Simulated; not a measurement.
`C[SiH]([AlH2])[GaH2]` + `N[SiH2]OC=O` → `O=CO[SiH2][NH][AlH2]` + `C[SiH2][GaH2]`  (cleavage of the Al–Si bond)

Isolated molecules relaxed with PBE0-D4/def2-TZVP; ΔE leaves out vibrations. CBS: MP2 limit from def2 TZ/QZ plus the TZ coupled-cluster correction, frozen cores. Functionals use def2-TZVPP. For Ga outer-core shells are correlated without core-valence functions, which leaves a few kJ/mol of doubt a bond. Scalar relativity is left out up to krypton. Each species was taken in one conformer, which may not be the lowest.

```
             level  ΔE (kJ/mol)
            r2SCAN        -97.0
     HF/def2-TZVPP       -114.9
SCS-MP2/def2-QZVPP       -111.9
     MP2/CBS(def2)       -108.6
```

What does CCSD(T)/CBS give? (Estimate.)

The calculation gave: -102.0 kJ/mol. The listed levels differ from it by 5.0, -12.9, -9.9, -6.6 kJ/mol.

Largest T1 diagnostic among the species: 0.015.

In def2-TZVPP, CCSD(T) changes the Hartree–Fock value by +11.6 kJ/mol (the triples alone add +1.6 kJ/mol) and MP2 changes it by +5.0 kJ/mol. From PBE to PBE0 (25 % exact exchange), in def2-TZVPP and without D4, ΔE moves by −5.3 kJ/mol.

CCSD(T)/CBS has its own doubt, a few kJ/mol and more with outer-core shells, so smaller differences from it don't rank the levels.

Wall-clock times of runs on species here (10 to 12 atoms): PBE0-D4/def2-TZVPP single point (4 runs), 1.4 to 4.8 s each; PBE0-D4/def2-TZVP vibrational analysis (3 runs), 3 to 4.6 min each. They ran on 2 to 4 threads of various Arm Neoverse and Intel Xeon processors. The hosts were shared, and the program was a development build.
